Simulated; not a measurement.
All-electron atom: Lv in [Rn] 5f14 6d10 7s2 7p4 (a chosen configuration; the ground configuration is not known). All-electron calculation, scalar-relativistic Kohn-Sham, LDA (Slater exchange, Perdew-Wang correlation), spin-unpolarised, spherical densities, finite nucleus; Fermi nuclear charge, rms radius 6.12 fm (estimated from 0.836 A^(1/3) + 0.57 fm). Program: a radial shooting solver on a logarithmic mesh with Libxc functionals.

Normalised radial functions P(r) = r R(r), r in bohr:

| r | 5d |
|---|---|
| 0.0008216 | 0.0001 |
| 0.001328 | 0.0002 |
| 0.002129 | 0.0007 |
| 0.00344 | 0.0025 |
| 0.00556 | 0.0083 |
| 0.008985 | 0.0268 |
| 0.01452 | 0.0815 |
| 0.02328 | 0.2168 |
| 0.03762 | 0.4754 |
| 0.0608 | 0.6974 |
| 0.09825 | 0.3141 |
| 0.1588 | -0.7488 |
| 0.2546 | -0.5589 |
| 0.4114 | 1.2536 |
| 0.6648 | 1.3050 |
| 1.074 | 0.2884 |
| 1.736 | 0.0126 |
| 2.806 | 0.0001 |
| 4.499 | 0.0000 |
| 7.27 | 0.0000 |

5d: eigenvalue -349.74 eV, 2 radial nodes at r = 0.114, 0.298 bohr, <r> = 0.553 bohr, 90 % of the charge inside 0.794 bohr.

Run time: the run behind this needed 0.2 s of wall time on one thread (processor not recorded).
